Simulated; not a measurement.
The cobalt ion Co4+, configuration [Ar] 3d5. Method: scalar-relativistic Kohn-Sham, r2SCAN, spin-polarised, spherical densities, finite nucleus; open shells are filled with parallel spins first; meta-GGA in the generalised Kohn-Sham scheme; Fermi nuclear charge, rms radius 3.7875 fm; computed with a radial shooting solver on a logarithmic mesh with Libxc functionals.

Normalised radial functions P(r) = r R(r), r in bohr:

```
   r/bohr * 3p down (the largest magnitude, 1.2, reaches the edge; | marks zero)
 0.004274                             *
 0.006078                             *
 0.008711                             *
  0.01239                             |*
  0.01761                             |*
  0.02525                             | *
   0.0359                             |   *
  0.05145                             |      *
  0.07316                             |         *
   0.1049                             |            *
   0.1491                             |             *
    0.212                             |        *
   0.3039                          *  |
   0.4321           *                 |
   0.6193  *                          |
   0.8806     *                       |
    1.262                *            |
    1.795                         *   |
    2.552                            *|
```

3p down: eigenvalue -122.04 eV, 1 radial node at r = 0.283 bohr, <r> = 0.797 bohr, 90 % of the charge inside 1.22 bohr.

The run behind this took 0.16 s of wall time on one thread (processor not recorded).
